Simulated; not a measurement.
Species: Md10+. Configuration: [Rn] 5f5.

All-electron calculation, scalar-relativistic Kohn-Sham, BLYP, spin-polarised, spherical densities, finite nucleus; open shells are filled with parallel spins first (spin-orbit coupling, left out, can overturn this in heavy ions); Fermi nuclear charge, rms radius 5.89 fm (estimated from 0.836 A^(1/3) + 0.57 fm). Program: a radial shooting solver on a logarithmic mesh with Libxc functionals.

Energy parts (eV):
part                       energy
total                  -968234.05
kinetic                1189920.80
electron-nucleus      -2481383.52
Hartree                 338316.48
exchange-correlation    -15087.81

Orbitals (lengths in bohr, moments of r in powers of bohr; <r^-3> diverges for s and p1/2):
\begin{tabular}{lrrr}
orbital & occ. & eigenvalue (eV) & <r^-3> \\ \hline
1s down & 1 & -146408.9 & - \\
1s up & 1 & -146408.9 & - \\
2s up & 1 & -28563.03 & - \\
2s down & 1 & -28562.99 & - \\
2p up & 3 & -22890.62 & 71460 \\
2p down & 3 & -22890.58 & 71460 \\
3s up & 1 & -7563.225 & - \\
3s down & 1 & -7562.166 & - \\
3p up & 3 & -6021.331 & 17990 \\
3p down & 3 & -6020.198 & 18000 \\
3d up & 5 & -4871.251 & 1817 \\
3d down & 5 & -4870.348 & 1817 \\
4s up & 1 & -2165.314 & - \\
4s down & 1 & -2164.650 & - \\
4p up & 3 & -1663.224 & 4976 \\
4p down & 3 & -1662.670 & 4975 \\
4d up & 5 & -1224.992 & 466.5 \\
4d down & 5 & -1224.361 & 466.4 \\
4f up & 7 & -785.3761 & 108.1 \\
4f down & 7 & -784.3672 & 108.1 \\
5s up & 1 & -643.2157 & - \\
5s down & 1 & -640.0511 & - \\
5p up & 3 & -479.7462 & 1329 \\
5p down & 3 & -475.8396 & 1338 \\
5d up & 5 & -325.5693 & 109.0 \\
5d down & 5 & -321.2780 & 109.6 \\
6s up & 1 & -222.9259 & - \\
6s down & 1 & -219.8693 & - \\
5f up & 5 & -178.8810 & 17.84 \\
5f down & 0 & -174.7279 & 17.74 \\
6p up & 3 & -173.4614 & 326.6 \\
6p down & 3 & -171.3069 & 317.7 \\
\end{tabular}

The highest occupied level is 6p down at -171.31 eV. The configuration is held as typed, so some empty levels lie below it. The spin density at the nucleus is -27.5 e/bohr^3 (1s 0.1, 2s -6.0, 3s -40.7, 4s 37.2, 5s -124.3, 6s 106.2). For comparison, the ionisation energy in NIST's Atomic Spectra Database is 187 eV (theoretical). In exact Kohn-Sham theory the highest level is minus the ionisation energy, but local and semilocal functionals leave it too shallow, through self-interaction and a potential that decays too fast; potentials with the right tail come closer.

Timing: the run behind this took 0.34 s on one thread (processor not recorded).
